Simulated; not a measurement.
Input (PBE0/def2-TZVP):

Input:
```yaml
crystal:
  periodic: [false, false, false]
  atoms:
    - {symbol: Mo, position_ang: [-0.00000000, -0.00000000, -0.04000182]}
    - {symbol: H, position_ang: [0.00000000, 0.00000000, 1.68007633]}
basis:
  gaussian:
    orbitals: def2-TZVP
hamiltonian:
  xc: {name: PBE0}
magnetization: {spin_polarized: true, initial_magnetization: 5}
relax: {f_tol: 0.003, max_steps: 100}
```

Output:

```
Functional definition: PBE0
integrals: 0.01 GiB planned
443 factors; integrals over basis functions are off by at most 2.4e-4 eV
mean field: 0.13 GiB planned
mean field evaluation 1: about -1867.3884 eV, gradient 1.9e1 eV
mean field evaluation 2: about -1867.2045 eV, gradient 2.2e1 eV
mean field evaluation 4: about -1869.1953 eV, gradient 1.3e0 eV
mean field evaluation 8: about -1869.2100 eV, gradient 2.4e-2 eV
mean field evaluation 16: about -1869.2100 eV, gradient 3.6e-5 eV
mean field -1869.20998507 eV, -68.6921999553 hartree, gradient 3.6e-5 eV, S^2 8.784392; 0 other end points of the search recorded, 0 dependent functions left out
the calculation of the forces begins
reference -1869.21001666 eV, -68.6922011161 hartree; 10, 5 occupied and 36, 41 virtual orbitals, 443 factors
relax step   1: F+E_penalty+E_count = -1869.20998507 eV  Δ(F+E_penalty+E_count) = +0.000e0 eV  max|allowed force component| = 6.778e-2 eV/Å  Δτ_max = 0.0000 Å  (27 SCF iters, accepted)
these checks for a lower state are left out or cut short: starts, cluster_reference, orbital_swaps, neighbouring_geometries, increment
integrals: 0.01 GiB planned
443 factors; integrals over basis functions are off by at most 2.4e-4 eV
mean field: 0.13 GiB planned
mean field -1869.21015940 eV, -68.6922063619 hartree, gradient 4.3e-5 eV, S^2 8.783600; 0 other end points of the search recorded, 0 dependent functions left out
the calculation of the forces begins
reference -1869.21019099 eV, -68.6922075229 hartree; 10, 5 occupied and 36, 41 virtual orbitals, 443 factors
relax step   2: F+E_penalty+E_count = -1869.21015940 eV  Δ(F+E_penalty+E_count) = -1.743e-4 eV  max|allowed force component| = 2.464e-2 eV/Å  Δτ_max = 0.0040 Å  (28 SCF iters, accepted)
these checks for a lower state are left out or cut short: starts, cluster_reference, orbital_swaps, neighbouring_geometries, increment
integrals: 0.01 GiB planned
443 factors; integrals over basis functions are off by at most 2.4e-4 eV
mean field: 0.13 GiB planned
mean field -1869.21018529 eV, -68.6922073132 hartree, gradient 3.4e-5 eV, S^2 8.783805; 0 other end points of the search recorded, 0 dependent functions left out
the calculation of the forces begins
reference -1869.21021688 eV, -68.6922084741 hartree; 10, 5 occupied and 36, 41 virtual orbitals, 443 factors
relax step   3: F+E_penalty+E_count = -1869.21018529 eV  Δ(F+E_penalty+E_count) = -2.589e-5 eV  max|allowed force component| = 1.486e-4 eV/Å  Δτ_max = 0.0010 Å  (23 SCF iters, accepted)
integrals: 0.01 GiB planned
443 factors; integrals over basis functions are off by at most 2.4e-4 eV
mean field: 0.13 GiB planned
mean field evaluation 32: about -1869.1741 eV, gradient 1.7e0 eV
mean field -1869.21018529 eV, -68.6922073132 hartree, gradient 3.4e-5 eV, S^2 8.783805; 1 other end points of the search recorded, 0 dependent functions left out
the calculation of the forces begins
reference -1869.21021688 eV, -68.6922084741 hartree; 10, 5 occupied and 36, 41 virtual orbitals, 443 factors
Total energy: -1869.21021688 eV, -68.6922084741 hartree
Atom 0 at    -0.000000     0.000000    -0.037053 Å, force    -0.000000     0.000000    -0.000149 eV/Å
Atom 1 at     0.000000    -0.000000     1.677127 Å, force     0.000000    -0.000000     0.000149 eV/Å
Dipole moment:     0.000000     0.000000    -0.549646 e Å
```

The spin state was set by rule; other spins were not relaxed.
